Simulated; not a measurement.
# Nudged elastic band run: C₂H₄AlCl

Input file:

```yaml
crystal:
  periodic: [false, false, false]
  atoms:
    - { symbol: C, position_ang: [-0.372033, 1.337339, -0.319323] }
    - { symbol: C, position_ang: [0.457142, 0.497811, 0.350273] }
    - { symbol: Al, position_ang: [0.315549, -1.448883, 0.241516] }
    - { symbol: Cl, position_ang: [-1.308336, -2.216192, -1.06224] }
    - { symbol: H, position_ang: [-1.177331, 0.96704, -0.965744] }
    - { symbol: H, position_ang: [-0.284074, 2.42988, -0.251172] }
    - { symbol: H, position_ang: [1.244215, 0.936578, 0.981908] }
    - { symbol: H, position_ang: [1.216969, -2.560774, 0.969083] }
basis:
  gaussian: { orbitals: "6-31G" }
hamiltonian:
  xc: pbe
neb:
  order_check: false
  images: 7
  f_tol: 0.05
  max_iterations: 60
  final_atoms:
    - { symbol: C, position_ang: [-0.37229452, 1.33881024, -0.31859717] }
    - { symbol: C, position_ang: [0.45582971, 0.49652746, 0.3488582] }
    - { symbol: Al, position_ang: [0.315064, -1.44998524, 0.24116443] }
    - { symbol: Cl, position_ang: [-1.30805522, -2.21992787, -1.06232582] }
    - { symbol: H, position_ang: [-0.28080179, 2.43132444, -0.24965608] }
    - { symbol: H, position_ang: [-1.17914792, 0.97248147, -0.96576787] }
    - { symbol: H, position_ang: [1.24431715, 0.93359428, 0.98033713] }
    - { symbol: H, position_ang: [1.21718959, -2.56002577, 0.97028819] }
  initial_path:
    images:
      - { positions_ang: [[-0.372033, 1.337339, -0.319323], [0.457142, 0.497811, 0.350273], [0.315549, -1.448883, 0.241516], [-1.308336, -2.216192, -1.06224], [-1.177331, 0.96704, -0.965744], [-0.284074, 2.42988, -0.251172], [1.244215, 0.936578, 0.981908], [1.216969, -2.560774, 0.969083]] }
      - { positions_ang: [[-0.37195524, 1.32621208, -0.30236503], [0.42985951, 0.49714105, 0.36859086], [0.29758568, -1.44990396, 0.21126814], [-1.24179954, -2.23347801, -1.13479675], [-1.23119287, 1.13555861, -0.70694946], [-0.21754118, 2.26359918, -0.49490844], [1.20038525, 0.924752, 1.02972542], [1.22675939, -2.52108194, 0.97373626]] }
      - { positions_ang: [[-0.37187748, 1.31508515, -0.28540706], [0.40257702, 0.4964711, 0.38690872], [0.27962237, -1.45092493, 0.18102028], [-1.17526308, -2.25076403, -1.2073535], [-1.28505473, 1.30407722, -0.44815492], [-0.15100837, 2.09731835, -0.73864489], [1.15655549, 0.912926, 1.07754284], [1.23654978, -2.48138988, 0.97838952]] }
      - { positions_ang: [[-0.37179971, 1.30395823, -0.26844908], [0.37529452, 0.49580115, 0.40522657], [0.26165905, -1.45194589, 0.15077242], [-1.10872663, -2.26805004, -1.27991025], [-1.3389166, 1.47259584, -0.18936038], [-0.08447555, 1.93103753, -0.98238133], [1.11272574, 0.90110001, 1.12536026], [1.24634017, -2.44169781, 0.98304278]] }
      - { positions_ang: [[-0.37172195, 1.2928313, -0.25149111], [0.34801203, 0.4951312, 0.42354443], [0.24369574, -1.45296685, 0.12052456], [-1.04219017, -2.28533605, -1.352467], [-1.39277846, 1.64111445, 0.06943416], [-0.01794274, 1.7647567, -1.22611777], [1.06889598, 0.88927401, 1.17317768], [1.25613056, -2.40200575, 0.98769604]] }
      - { positions_ang: [[-0.37186509, 1.30432603, -0.26826763], [0.37496645, 0.49548026, 0.40487287], [0.2615378, -1.45222145, 0.15068453], [-1.10865643, -2.26898401, -1.2799317], [-1.1147843, 1.83866695, -0.0103384], [-0.30824403, 1.5666879, -1.1610303], [1.11275128, 0.90035408, 1.12496754], [1.24639532, -2.44151076, 0.98334408]] }
      - { positions_ang: [[-0.37200824, 1.31582077, -0.28504414], [0.40192087, 0.49582933, 0.38620131], [0.27937987, -1.45147605, 0.1808445], [-1.17512269, -2.25263196, -1.20739641], [-0.83679013, 2.03621944, -0.09011096], [-0.59854533, 1.36861909, -1.09594282], [1.15660657, 0.91143415, 1.0767574], [1.23666007, -2.48101576, 0.97899212]] }
      - { positions_ang: [[-0.37215138, 1.3273155, -0.30182065], [0.42887529, 0.49617839, 0.36752975], [0.29722194, -1.45073064, 0.21100446], [-1.24158895, -2.23627992, -1.13486112], [-0.55879596, 2.23377194, -0.16988352], [-0.88884662, 1.17055028, -1.03085534], [1.20046186, 0.92251422, 1.02854727], [1.22692483, -2.52052077, 0.97464016]] }
      - { positions_ang: [[-0.37229452, 1.33881024, -0.31859717], [0.45582971, 0.49652746, 0.3488582], [0.315064, -1.44998524, 0.24116443], [-1.30805522, -2.21992787, -1.06232582], [-0.28080179, 2.43132444, -0.24965608], [-1.17914792, 0.97248147, -0.96576787], [1.24431715, 0.93359428, 0.98033713], [1.21718959, -2.56002577, 0.97028819]] }
```

Launched with:

```bash
$ dft run input.yaml --threads 1 --pin off --max-ram 2048MiB --backend cpu --events-out ev --progress --plain --runs-dir out
```

Output, in part (warnings, iteration lines, the closing report on the highest movable image, with atoms numbered from 0):

```
NEB end point (image 0): max|allowed force component| = 7.940e-3 eV/Å (the criterion of neb.relax_end_points is 1.000e-2)
NEB end point (image 8): max|allowed force component| = 1.180e-2 eV/Å (the criterion of neb.relax_end_points is 1.000e-2)
NEB iter   1: max|band force component| = 1.897e1 eV/Å  barrier→ = 4.8048 eV  barrier← = 4.8047 eV  Δτ_max = 0.1968 Å  (305 SCF iters)
NEB iter   2: max|band force component| = 2.850e0 eV/Å  barrier→ = 2.8710 eV  barrier← = 2.8709 eV  Δτ_max = 0.2000 Å  (198 SCF iters)
NEB iter   3: max|band force component| = 1.433e0 eV/Å  barrier→ = 2.4645 eV  barrier← = 2.4644 eV  Δτ_max = 0.1151 Å  (186 SCF iters)
NEB iter   4: max|band force component| = 7.166e-1 eV/Å  barrier→ = 2.2670 eV  barrier← = 2.2669 eV  Δτ_max = 0.1069 Å  (167 SCF iters)
NEB iter   5: max|band force component| = 1.360e0 eV/Å  barrier→ = 2.2668 eV  barrier← = 2.2667 eV  CI = image 4  Δτ_max = 0.1948 Å  (165 SCF iters)
NEB iter   6: max|band force component| = 1.577e0 eV/Å  barrier→ = 2.3859 eV  barrier← = 2.3858 eV  CI = image 4  Δτ_max = 0.1966 Å  (183 SCF iters)
NEB iter   7: max|band force component| = 1.663e0 eV/Å  barrier→ = 2.9743 eV  barrier← = 2.9743 eV  CI = image 4  Δτ_max = 0.1988 Å  (190 SCF iters)
NEB iter   8: max|band force component| = 1.288e0 eV/Å  barrier→ = 2.9006 eV  barrier← = 2.9006 eV  CI = image 4  Δτ_max = 0.0991 Å  (193 SCF iters)
NEB iter   9: max|band force component| = 1.066e0 eV/Å  barrier→ = 2.9753 eV  barrier← = 2.9752 eV  CI = image 4  Δτ_max = 0.0781 Å  (177 SCF iters)
NEB iter  10: max|band force component| = 1.667e0 eV/Å  barrier→ = 2.8591 eV  barrier← = 2.8590 eV  CI = image 4  Δτ_max = 0.0399 Å  (183 SCF iters)
NEB iter  11: max|band force component| = 1.201e0 eV/Å  barrier→ = 2.9781 eV  barrier← = 2.9780 eV  CI = image 4  Δτ_max = 0.0399 Å  (181 SCF iters)
NEB iter  12: max|band force component| = 8.868e-1 eV/Å  barrier→ = 2.9993 eV  barrier← = 2.9993 eV  CI = image 4  Δτ_max = 0.0200 Å  (200 SCF iters)
NEB iter  13: max|band force component| = 9.460e-1 eV/Å  barrier→ = 2.9987 eV  barrier← = 2.9987 eV  CI = image 4  Δτ_max = 0.0200 Å  (183 SCF iters)
NEB iter  14: max|band force component| = 9.260e-1 eV/Å  barrier→ = 2.9901 eV  barrier← = 2.9901 eV  CI = image 4  Δτ_max = 0.0401 Å  (166 SCF iters)
NEB iter  15: max|band force component| = 8.770e-1 eV/Å  barrier→ = 2.9707 eV  barrier← = 2.9706 eV  CI = image 4  Δτ_max = 0.0712 Å  (172 SCF iters)
NEB iter  16: max|band force component| = 7.996e-1 eV/Å  barrier→ = 2.9474 eV  barrier← = 2.9473 eV  CI = image 4  Δτ_max = 0.0264 Å  (167 SCF iters)
NEB iter  17: max|band force component| = 7.351e-1 eV/Å  barrier→ = 2.9377 eV  barrier← = 2.9377 eV  CI = image 4  Δτ_max = 0.0674 Å  (162 SCF iters)
NEB iter  18: max|band force component| = 2.744e-1 eV/Å  barrier→ = 2.9119 eV  barrier← = 2.9118 eV  CI = image 4  Δτ_max = 0.0620 Å  (168 SCF iters)
NEB iter  19: max|band force component| = 3.170e-1 eV/Å  barrier→ = 2.8927 eV  barrier← = 2.8926 eV  CI = image 4  Δτ_max = 0.0310 Å  (169 SCF iters)
NEB iter  20: max|band force component| = 4.105e-1 eV/Å  barrier→ = 2.8937 eV  barrier← = 2.8937 eV  CI = image 4  Δτ_max = 0.0154 Å  (168 SCF iters)
NEB iter  21: max|band force component| = 2.744e-1 eV/Å  barrier→ = 2.8945 eV  barrier← = 2.8945 eV  CI = image 4  Δτ_max = 0.0252 Å  (164 SCF iters)
NEB iter  22: max|band force component| = 2.976e-1 eV/Å  barrier→ = 2.8949 eV  barrier← = 2.8948 eV  CI = image 4  Δτ_max = 0.0126 Å  (164 SCF iters)
NEB iter  23: max|band force component| = 2.069e-1 eV/Å  barrier→ = 2.8953 eV  barrier← = 2.8953 eV  CI = image 4  Δτ_max = 0.0253 Å  (144 SCF iters)
NEB iter  24: max|band force component| = 6.820e-2 eV/Å  barrier→ = 2.8944 eV  barrier← = 2.8944 eV  CI = image 4  Δτ_max = 0.0143 Å  (176 SCF iters)
NEB iter  25: max|band force component| = 7.276e-2 eV/Å  barrier→ = 2.8937 eV  barrier← = 2.8937 eV  CI = image 4  Δτ_max = 0.0056 Å  (155 SCF iters)
NEB iter  26: max|band force component| = 5.999e-2 eV/Å  barrier→ = 2.8934 eV  barrier← = 2.8933 eV  CI = image 4  Δτ_max = 0.0047 Å  (145 SCF iters)
NEB iter  27: max|band force component| = 5.313e-2 eV/Å  barrier→ = 2.8931 eV  barrier← = 2.8931 eV  CI = image 4  Δτ_max = 0.0136 Å  (134 SCF iters)
NEB iter  28: max|band force component| = 6.676e-2 eV/Å  barrier→ = 2.8924 eV  barrier← = 2.8924 eV  CI = image 4  Δτ_max = 0.0068 Å  (145 SCF iters)
NEB iter  29: max|band force component| = 5.525e-2 eV/Å  barrier→ = 2.8929 eV  barrier← = 2.8928 eV  CI = image 4  Δτ_max = 0.0044 Å  (146 SCF iters)
NEB iter  30: max|band force component| = 5.060e-2 eV/Å  barrier→ = 2.8927 eV  barrier← = 2.8927 eV  CI = image 4  Δτ_max = 0.0055 Å  (129 SCF iters)
NEB iter  31: max|band force component| = 4.195e-2 eV/Å  barrier→ = 2.8926 eV  barrier← = 2.8926 eV  CI = image 4  Δτ_max = 0.0000 Å  (339 SCF iters)
Total energy: -21242.74408194 eV, -780.6564461623 hartree
Atom 0 at    -0.393869     1.319477    -0.289925 Å, force     0.006757     0.005528    -0.027505 eV/Å
Atom 1 at     0.437838     0.555447     0.465873 Å, force    -0.007918    -0.003936     0.044698 eV/Å
Atom 2 at     0.291315    -1.340683     0.160274 Å, force     0.004111    -0.003278    -0.015520 eV/Å
Atom 3 at    -1.094930    -2.139640    -1.378297 Å, force    -0.001103     0.001039     0.001243 eV/Å
Atom 4 at    -1.449550     1.540333    -0.021910 Å, force    -0.000966     0.001844     0.002822 eV/Å
Atom 5 at    -0.120045     1.712046    -1.293259 Å, force    -0.005427    -0.005082     0.003326 eV/Å
Atom 6 at     1.163597     0.568681     1.276469 Å, force     0.005655     0.005368    -0.010860 eV/Å
Atom 7 at     1.257744    -2.272863     1.025077 Å, force    -0.001109    -0.001484     0.001795 eV/Å
Dipole moment:     0.154218     0.719158     0.272307 e Å
```

The run converged. Neighbouring images differ by up to 1.5 eV, so the band resolves the path poorly. A vibrational analysis at the climbing image gives one clearly imaginary mode, 2416i cm⁻¹: a first-order saddle point. Limits of this set-up: no polarisation functions.

Final band (atoms are numbered from 1 in the order of the input):

| image | path coordinate (Å) | energy (kcal/mol) | dihedral H6–C1–C2–Al3 (°) |
| --- | --- | --- | --- |
| 0 | 0.00 | 0.0 | 180 |
| 1 | 0.56 | 2.2 | -161 |
| 2 | 1.13 | 10.9 | -133 |
| 3 | 1.69 | 31.2 | -105 |
| 4 | 2.25 | 66.7 | -89 |
| 5 | 2.83 | 31.3 | -73 |
| 6 | 3.40 | 10.9 | -45 |
| 7 | 3.98 | 2.1 | -17 |
| 8 | 4.55 | 0.0 | 0 |

Run time: 6.4 min on 1 thread of Arm Neoverse V2, on a shared host, peak memory 0.22 GiB.
